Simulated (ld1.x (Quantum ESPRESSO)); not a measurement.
**Building the TM potential for praseodymium (Pr) (LDA (PZ), fully relativistic).**

- Element: Pr (Z = 59)
- Generator: ld1.x (Quantum ESPRESSO) 7.5
- Type: norm-conserving Troullier–Martins (Kleinman–Bylander form)
- Functional: LDA (PZ)
- Relativity: fully relativistic
- Frozen core: [Kr] 4d10
- Valence charge: 13
- Reference configuration: 4f2 5s2 5p6 5d1 6s2 6p0
- Partial waves: 5s (bound): rc 2.50 bohr; 5p (bound): rc 2.80 bohr; 5d (bound): rc 2.85 bohr; 4f (bound): rc 1.75 bohr
- Local potential: all-electron potential smoothed inside 1.60 bohr (lloc = -1)
- Core correction: none

Open shells are filled in proportion to 2j + 1 (rel_dist='average').

Occupied shells without a wave of their own: 6s. They enter only through the test configuration that unscreens the potential.

All-electron outer shells of the reference configuration (LDA (PZ), scalar-relativistic, ld1.x):

| shell | level (eV) | outermost node (bohr) | outermost maximum (bohr) |
| --- | --- | --- | --- |
| 4p | -221.46 | 0.32 | 0.60 |
| 4d | -116.80 | 0.30 | 0.64 |
| 5s | -42.30 | 0.73 | 1.33 |
| 5p | -24.05 | 0.79 | 1.51 |
| 4f | -6.44 | – | 0.68 |
| 6s | -3.95 | 1.77 | 3.61 |
| 5d | -3.13 | 0.90 | 2.14 |
| 6p | -1.41 | 2.11 | 4.82 |

Problem. Does the generator finish with these settings?

Solution. No. ld1.x (Quantum ESPRESSO) 7.5 stopped with "run_pseudo: Errors in PS-KS equation": the pseudo-atom solver did not find the valence states with the expected number of nodes, which is the usual sign of a ghost state. Before that it printed "Warning: n=2, l=0 expected 1 nodes, found 2".

The calculation behind this lasted 1.5 s of wall time on one thread (processor not recorded).
